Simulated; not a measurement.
C2H6GeO2 can be A, `C[C@@H]1[O][Ge@@H]1[OH]`, or B, `[OH][Ge]1([OH])[CH2][CH2]1`.

Calculated with an electronic-structure code (gas phase, PBE0-D4/def2-TZVP geometries, no zero-point term in ΔE). CCSD(T)/CBS is the MP2 limit (def2-TZVPP, def2-QZVPP) plus CCSD(T) − MP2 in def2-TZVPP, frozen cores. DFT in def2-TZVPP. B3LYP here is the variant with VWN-RPA as its local correlation; programs differ in this. For Ge outer-core shells are correlated without core-valence functions, which leaves a few kJ/mol of doubt a bond. Scalar relativity is left out up to krypton. Each species was taken in one conformer, which may not be the lowest.

Task: Which isomer does CCSD(T)/CBS put lower? Give the gap. (Best estimate.)

Result: Computed: B, by 38.8 kJ/mol.

Task: Give E(B) − E(A) in kJ/mol with B3LYP, r2SCAN-D4, HF/def2-TZVPP, PBE-D4, MP2/def2-TZVPP, PBE0-D4, CCSD/def2-TZVPP. (An estimate is asked.)

Result: the program gave: B3LYP -28.6, r2SCAN-D4 -28.5, HF/def2-TZVPP -45.9, PBE-D4 -23.9, MP2/def2-TZVPP -44.9, PBE0-D4 -34.8, CCSD/def2-TZVPP -43.8. None reverses the order clearly.

Largest T1 diagnostic: 0.014.

From PBE to PBE0 (25 % exact exchange), in def2-TZVPP and without D4, E(B) − E(A) moves by −10.8 kJ/mol.

Wall-clock times of runs on species here (11 atoms): PBE-D4/def2-TZVPP single point (2 runs), 2.5 to 2.8 s each; CCSD(T)/def2-TZVPP single point (2 runs), 4.5 to 4.9 min each. They ran on 4 threads of Arm Neoverse V1 or Arm Neoverse V2. The hosts were shared, and the program was a development build.
